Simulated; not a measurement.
Species: Pu LXXVI. Configuration: [Ar] 3d1 (the NIST ground configuration). Method: Dirac Kohn-Sham, exchange-only PBE, spin-unpolarised, spherical densities, finite nucleus; open shells fill j = l - 1/2 first; Fermi nuclear charge, rms radius 5.8948 fm; computed with a radial shooting solver on a logarithmic mesh with Libxc functionals.

Normalised radial functions P(r) = r R(r) (large component), r in bohr:

r,3d3/2
0.0008225,0.0002
0.001021,0.0004
0.001257,0.0006
0.00156,0.0010
0.001936,0.0015
0.002403,0.0025
0.002982,0.0040
0.003701,0.0066
0.004593,0.0108
0.005656,0.0176
0.007019,0.0292
0.008711,0.0485
0.01081,0.0803
0.01342,0.1320
0.01665,0.2148
0.02067,0.3438
0.02545,0.5294
0.03158,0.8054
0.0392,1.1796
0.04865,1.6469
0.06038,2.1650
0.07494,2.6407
0.093,2.9359
0.1145,2.9180
0.1421,2.5225
0.1764,1.8299
0.2189,1.0685
0.2717,0.4770
0.3372,0.1523
0.4185,0.0320

3d3/2: eigenvalue -9617.6 eV, 0 radial nodes, <r> = 0.121 bohr, 90 % of the charge inside 0.185 bohr.

The run behind this took 0.09 s of wall time on one thread (processor not recorded).
